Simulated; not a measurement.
Cf XIX, 80 electrons, occupied as [Hg]. Method: Dirac Kohn-Sham, PBE, spin-unpolarised, spherical densities, point nucleus; computed with a radial shooting solver on a logarithmic mesh with Libxc functionals.

Radial electron density D(r) = 4 pi r^2 rho(r):

```
   r/bohr * D(r) (the largest magnitude, 188, reaches the edge; | marks zero)
 0.002064 |                     *
 0.002731 |                           *
 0.003613 |                                  *
 0.004743 |                                        *
 0.006275 |                                            *
 0.008303 |                                             *
  0.01099 |                                           *
  0.01454 |                                       *
  0.01908 |                                        *
  0.02525 |                                              *
   0.0334 |                                                      *
   0.0442 |                                                      *
  0.05801 |                                               *
  0.07676 |                                              *
   0.1016 |                                                      *
   0.1344 |                                                *
   0.1778 |                                   *
   0.2334 |                                      *
   0.3088 |                                    *
   0.4086 |                    *
   0.5406 |             *
   0.7153 |          *
   0.9388 |    *
    1.242 |*
    1.644 *
    2.175 *
    2.877 *
```

D(r) has 4 maxima, at r = 0.00773, 0.0383, 0.107, 0.263 bohr, and minima at 0.0165, 0.0675, 0.190 bohr, inside which lie 2.12, 10.84, 30.21 electrons.

Timing: the run behind this took 0.17 s (wall time) on one thread (processor not recorded).
